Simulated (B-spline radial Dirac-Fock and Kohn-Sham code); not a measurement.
**Magnetic form factor of the 3d shell of Bh⁸⁴⁺**

System: bohrium as Bh⁸⁴⁺ in the configuration [Ar] 3d5 (predicted ground configuration).

Model: Dirac-Fock densities. Program: a B-spline atomic structure program. ⟨j_K⟩ is the integral of the 3d radial density with the spherical Bessel function j_K(4πsr), s = sin θ/λ.

| s (Å⁻¹) | ⟨j0⟩ | ⟨j2⟩ | ⟨j4⟩ |
| --- | --- | --- | --- |
| 0 | 1.0000 | 0.0000 | 0.0000 |
| 0.05 | 0.9998 | 0.0001 | 0.0000 |
| 0.1 | 0.9990 | 0.0004 | 0.0000 |
| 0.15 | 0.9978 | 0.0009 | 0.0000 |
| 0.2 | 0.9960 | 0.0016 | 0.0000 |
| 0.25 | 0.9938 | 0.0025 | 0.0000 |
| 0.3 | 0.9911 | 0.0035 | 0.0000 |
| 0.35 | 0.9879 | 0.0048 | 0.0000 |
| 0.4 | 0.9843 | 0.0063 | 0.0000 |
| 0.45 | 0.9801 | 0.0079 | 0.0000 |
| 0.5 | 0.9755 | 0.0097 | 0.0000 |
| 0.6 | 0.9649 | 0.0139 | 0.0001 |
| 0.7 | 0.9526 | 0.0188 | 0.0001 |
| 0.8 | 0.9385 | 0.0243 | 0.0002 |
| 0.9 | 0.9228 | 0.0303 | 0.0004 |
| 1 | 0.9056 | 0.0370 | 0.0006 |
| 1.1 | 0.8869 | 0.0441 | 0.0008 |
| 1.2 | 0.8669 | 0.0516 | 0.0012 |
| 1.4 | 0.8233 | 0.0678 | 0.0021 |
| 1.6 | 0.7757 | 0.0849 | 0.0035 |

Radial moments of the shell: ⟨r²⟩ = 0.01346, ⟨r⁴⟩ = 0.0003038, ⟨r⁶⟩ = 1.032e-05 in powers of bohr.

Values without a named source are computed, but for edge energies of neutral atoms, which are taken from tables.
